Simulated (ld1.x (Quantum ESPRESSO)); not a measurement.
# Building the PAW potential for Ra (Z = 88) (Wu–Cohen, scalar-relativistic).

```
Element                 : radium (Ra)
Generator               : ld1.x (Quantum ESPRESSO) 7.5
Type                    : PAW
Functional              : Wu–Cohen
Relativity              : scalar-relativistic
Frozen core             : [Xe] 4f14 5d10
Valence charge          : 10
Reference configuration : 6s2 6p6 6d0.5 7s1.5 7p0
Partial waves           : 6s (bound): rcut 2.40, rcutus 2.60 bohr; 7s (bound): rcut 2.40, rcutus 2.60 bohr; 6p (bound): rcut 3.40, rcutus 3.65 bohr; 7p (bound, empty): rcut 3.40, rcutus 3.65 bohr; 6d (bound): rcut 3.50, rcutus 4.55 bohr; 6d channel at 1.7 Ry: rcut 3.50, rcutus 4.55 bohr
Local potential         : all-electron potential smoothed inside 4.00 bohr (lloc = -1)
Core correction         : Bessel-smoothed model core inside 1.25 bohr
Augmentation charge     : PSQ, inside the norm-conserving radii
```

Poles of the logarithmic derivatives, all-electron (AE) and pseudo (PS). s: poles at 0.2, 2.7 (AE) and 0.2, 2.9 (PS) Ry. p: poles at -1.2, 0.9, 3.6 (AE) and -1.2, 0.9, 4.1 (PS) Ry. d: poles at 0.1, 2.0, 5.0 (AE) and 0.1, 2.0 (PS) Ry. Test radius 4.97 bohr.

* Cutoffs needed: 10 Ry and 15 Ry (the cutoffs (Ry, on a coarse ladder) from which the occupation-weighted sum of valence levels, in a spherical-Bessel basis at the reference potential, stays within 10 and 1 mRy of its value at 400 Ry)
* Ghost test: no extra level below or beside the all-electron valence levels (s, p, d, f tested) (spherical-Bessel basis up to 400 Ry, 20 bohr box)
* Configuration tests: test run stopped at test 4 of 7 (negative rho)
* Lowest eigenvalue of the overlap operator: 0.02 (p channel)
* Density cutoff estimated by the generator: 43 Ry

Cost: the calculation behind this took 2.9 s of wall time on one thread (processor not recorded).
